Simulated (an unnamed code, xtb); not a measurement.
## Relaxing a trial structure of CH3AlInN

The starting geometry of this gas-phase singlet was built from a drawn formula by distance geometry and a force field; its bonds are those of `[NH]1[C@@H]2[AlH][In]12`.

```xyz
7

C     0.5684    1.0511    0.4113
Al    0.8029   -0.6349   -0.5545
In    2.2749    0.2267    1.5835
N     0.3266    0.7605    1.8349
H    -0.6434    0.5129    1.9297
H    -0.2567    1.7054   -0.0175
H     0.3712   -1.5960   -1.7847
```

Where would you expect an optimisation with r2SCAN-D4/def2-SVP to take it?

A bond breaks, giving a structure given below by its coordinates. Distances that change by over a tenth: C1–N4 (1.47 → 1.31 Å), In3–N4 (2.04 → 2.43 Å). Contacts that open: C1–In3 (2.23 → 3.13 Å).

The energy falls by 3.10 eV over 19 steps:

```json
{"step": "1", "E − E(last) (eV)": "3.104"}
{"step": "3", "E − E(last) (eV)": "1.915"}
{"step": "5", "E − E(last) (eV)": "1.150"}
{"step": "7", "E − E(last) (eV)": "0.686"}
{"step": "9", "E − E(last) (eV)": "0.430"}
{"step": "11", "E − E(last) (eV)": "0.133"}
{"step": "13", "E − E(last) (eV)": "0.050"}
{"step": "15", "E − E(last) (eV)": "0.015"}
{"step": "17", "E − E(last) (eV)": "0.000"}
{"step": "19", "E − E(last) (eV)": "0.000"}
```

Final geometry (Å):

```yaml
atoms:
  - { symbol: C, position_ang: [-0.2366, 0.3513, 0.4526] }
  - { symbol: Al, position_ang: [1.1093, -0.7652, -0.5369] }
  - { symbol: In, position_ang: [2.3282, -0.4402, 2.0578] }
  - { symbol: N, position_ang: [0.5314, 1.0061, 1.2850] }
  - { symbol: H, position_ang: [0.0864, 1.7690, 1.8163] }
  - { symbol: H, position_ang: [-1.3231, 0.5823, 0.4443] }
  - { symbol: H, position_ang: [0.9481, -0.4777, -2.1166] }
```

From the same start GFN2-xTB reaches the same bonding as this run.

No frequencies were run, so the end isn't proven a minimum. Atoms past krypton carry core potentials, without spin–orbit terms. Run with the unnamed code, 2.9 min on 1 thread of Intel(R) Xeon(R) Processor @ 2.50GHz (Skylake/Cascade Lake), with other jobs on the host.
